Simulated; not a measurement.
`C=NB(C)[SiH3]` + `FC(F)(F)Cl` → `C=NB(C)F` + `FC(F)([SiH3])Cl`  (formal exchange of groups at a B–Si bond)

Gas-phase electronic energies from the program, PBE0-D4/def2-TZVP geometries. CCSD(T)/CBS adds triple-zeta CCSD(T) − MP2 to the extrapolated MP2 energy (def2 sets, frozen cores). Functionals use def2-TZVPP. One conformer a species, not always the lowest.

| level | ΔE (kJ/mol) |
| --- | --- |
| PBE0-D4 | -127.7 |
| r2SCAN | -132.3 |
| MP2/def2-TZVPP | -148.2 |
| MP2/def2-QZVPP | -152.3 |

Problem. What does CCSD(T)/CBS give? (Estimate.)

Solution. The program gave: -148.4 kJ/mol. The listed levels differ from it by 20.7, 16.1, 0.2, -3.9 kJ/mol.

Largest T1 diagnostic among the species: 0.015.

In def2-TZVPP, CCSD(T) changes the Hartree–Fock value by +17.5 kJ/mol (the triples alone add +3.7 kJ/mol) and MP2 changes it by +11.1 kJ/mol. From PBE to PBE0 (25 % exact exchange), in def2-TZVPP and without D4, ΔE moves by −4.1 kJ/mol.

CCSD(T)/CBS has its own doubt, a few kJ/mol and more with outer-core shells, so smaller differences from it don't rank the levels.

Wall times of runs on species here (5 to 13 atoms): PBE0-D4/def2-TZVPP single point (4 runs), 1.3 to 4 s each; CCSD(T)/def2-TZVPP single point (4 runs), 14 s to 2.2 min each. They ran on 2 to 4 threads of various AMD EPYC, Arm Neoverse and Intel Xeon processors (where recorded). Some hosts were shared, and the program was a development build.
